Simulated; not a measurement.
The program was given this input:
Input:
```yaml
crystal:
  periodic: [false, false, false]
  atoms:
    - {symbol: N, position_ang: [-0.00000000, -0.00000000, -0.98877074]}
    - {symbol: P, position_ang: [0.00000000, 0.00000000, 0.46142634]}
basis:
  gaussian:
    orbitals: pcseg-1.json
hamiltonian:
  xc: b3lyp
total_charge: 1
magnetization: {spin_polarized: true, initial_magnetization: 1}
```
The basis file holds pcseg-1 in the JSON format of the Basis Set Exchange.

**Question.** What does this run give for the total energy, number of basis functions, <S^2>?

**Answer.** 
```yaml
total_energy: -395.6189 Eh
number_of_basis_functions: 32
"<S^2>": 0.773
```
